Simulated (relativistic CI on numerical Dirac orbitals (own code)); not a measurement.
The 5f ions of charge 3+

Calculated at this level of theory: Dirac-Coulomb-Breit CI, KLI orbitals optimised for each configuration, a model potential for QED, valence Slater integrals scaled by 0.75 (own radial code, finite nucleus).

Each species is treated in one configuration, given outside its closed core, with all valence electrons in the open shell. Radial values are for the open shell of highest l, unscaled and averaged over j; ζ includes the Breit term. Labels give the leading LS character, summed over repeated terms.

```tsv
Ion	Configuration	Its lowest level	LS weight (%)	g_J	g√(J(J+1))	ζ (cm⁻¹)	F² (cm⁻¹)	F⁴ (cm⁻¹)
Th3+	5f	2F°_5/2	100	0.856	2.53	1091		
Pa3+	5f2	3H_4	90	0.821	3.67	1361	65060	41950
U3+	5f3	4I°_9/2	86	0.755	3.76	1639	68900	44540
Np3+	5f4	5I_4	83	0.637	2.85	1928	72450	46930
Pu3+	5f5	6H°_5/2	68	0.409	1.21	2230	75790	49180
Am3+	5f6	J = 0 (mixed)	43		0.00	2545	78960	51310
Cm3+	5f7	8S°_7/2	77	1.923	7.63	2876	81990	53350
Bk3+	5f8	7F_6	69	1.435	9.30	3223	84900	55300
Cf3+	5f9	6H°_15/2	66	1.275	10.18	3587	87710	57190
Es3+	5f10	5I_8	73	1.211	10.28	3968	90440	59020
Fm3+	5f11	4I°_15/2	89	1.184	9.45	4369	93100	60800
Md3+	5f12	3H_6	97	1.160	7.52	4789	95690	62530
No3+	5f13	2F°_7/2	100	1.142	4.53	5229
```

At low charge ζ of a weakly bound d or f electron comes out too small.

Timing: 13 timed runs behind this took 0.2 to 0.45 s of wall time each (median 0.34 s), on one thread (processor not recorded).
